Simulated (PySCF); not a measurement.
A species of formula C7H5FO has this rotational fingerprint, computed with CAM-B3LYP/def2-SVPD in PySCF (dipole) on a GFN2-xTB geometry, gas phase:

| Item | Value |
| --- | --- |
| Rotational constants | A = 3004, B = 1448, C = 977.2 MHz |
| Dipole components | \|μa\| = 5.79 D, \|μb\| = 0.14 D, \|μc\| = 0.00 D |
| Inertial defect | 0.00 u·Å² |
| κ | -0.54 |

**Question.** Which structure is it? (One computed conformer of each.)
A. `C1=CC(C(F)=CC1=C)=O`
B. `[O:1]=[CH:2][c:3]1[cH:4][cH:5][c:6]([F:7])[cH:8][cH:9]1` with O1–C2–C3–C4 0°
C. `[O:1]=[CH:2][c:3]1[cH:4][cH:5][cH:6][cH:7][c:8]1[F:9]` with O1–C2–C3–C4 0°

**Answer.** A. It is C=C1C=CC(=O)C(F)=C1, an asymmetric top, point group Cs. The candidates at the same level (rigid rotor, commonest isotopes):

```tsv
SMILES	A (MHz)	B (MHz)	C (MHz)	μa (D)	μb (D)	μc (D)	Δ (u·Å²)	point group	rotor
O=Cc1ccccc1F	2579	1572	976.5	3.66	0.08	0.00	0.00	Cs	asymmetric top
O=Cc1ccc(F)cc1	5149	983.1	825.5	1.59	1.69	0.00	0.00	Cs	near-prolate asymmetric top
C=C1C=CC(=O)C(F)=C1	3004	1448	977.2	5.79	0.14	0.00	0.00	Cs	asymmetric top
```

`O=Cc1ccccc1F` has A 14 % too low; `O=Cc1ccc(F)cc1` has A 71 % too high. In the right answer the mirror of this Cs structure is the ab plane, so μc vanishes by symmetry. No structure here is proved a minimum.

Cost: 3 timed runs behind this (TDDFT CAM-B3LYP/def2-SVPD; inputs of 14 atoms) needed 44 to 62 s of wall time each, on one thread (processor not recorded).
